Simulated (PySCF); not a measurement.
Molecule: SMILES C=C[CH2][GeH2][SiH2][SiH3], C3H12GeSi2.

Cartesian coordinates in Å; atom numbers follow the order of the lines, from 1:
```xyz
18

C    -2.599    1.079    0.364
C    -1.569    0.734   -0.389
C    -1.405   -0.589   -1.038
Ge   -0.103   -1.719   -0.022
Si    2.071   -0.826    0.138
Si    2.294    1.303   -0.755
H    -3.424    0.405    0.532
H    -2.665    2.044    0.837
H    -0.755    1.434   -0.542
H    -1.032   -0.466   -2.057
H    -2.361   -1.111   -1.089
H    -0.771   -1.984    1.312
H    -0.172   -3.089   -0.679
H     2.973   -1.775   -0.529
H     2.468   -0.865    1.552
H     3.692    1.638   -1.025
H     1.574    1.448   -2.026
H     1.776    2.343    0.140
```

Frames of a GFN2-xTB Langevin trajectory at 300 K; GIAO PBE0/pcSseg-1 shieldings in PySCF 2.14.0 with density-fitted response routines, gas phase, non-relativistic; equivalent atoms averaged within each frame.

References, each an isolated molecule treated in the same way: 13C (σ = 186.93 ppm) and 29Si (σ = 349.16 ppm) and 1H (σ = 31.72 ppm) vs TMS; 73Ge (σ = 1330.96 ppm) against GeMe4. The references are static minima.

**Question.** How do the shifts (ppm) fluctuate along the trajectory?

**Answer.** 
```
         time (fs)     C2     C1    C3   Ge4     Si5     Si6    H9    H7  H12/H13    H8
               250  148.4  117.7  31.7  -211  -127.1  -127.5  6.44  5.19     4.54  4.32
               425  151.4  122.8  22.8  -221  -118.3  -118.5  6.80  5.28     4.30  5.44
               625  153.1  114.8  29.9  -220  -133.9  -121.7  6.48  5.41     4.74  5.06
               800  155.3  121.5  19.9  -218  -123.8  -124.1  6.61  5.03     3.53  5.68
              1000  143.2  115.8  24.4  -215  -108.5  -111.6  6.19  5.67     3.89  5.87
    mean of frames  150.3  118.5  25.7  -217  -122.3  -120.7  6.51  5.32     4.20  5.27
standard deviation    4.7    3.5   4.9     4     9.6     6.0  0.22  0.24     0.49  0.61
```

5 frames give an uncertainty of the mean of about the standard deviation over 2.2 at best, since frames this close in time may not be independent; classical motion lacks zero-point vibration, and the reference would need the same averaging.

Run times: 5 timed runs behind this (PBE0/pcSseg-1 NMR shielding; inputs of 18 atoms) took 32 to 33 s of wall time each (median 32 s), on one thread of Intel Xeon at 2.6 GHz. The hosts were shared with other jobs, which can slow a run.
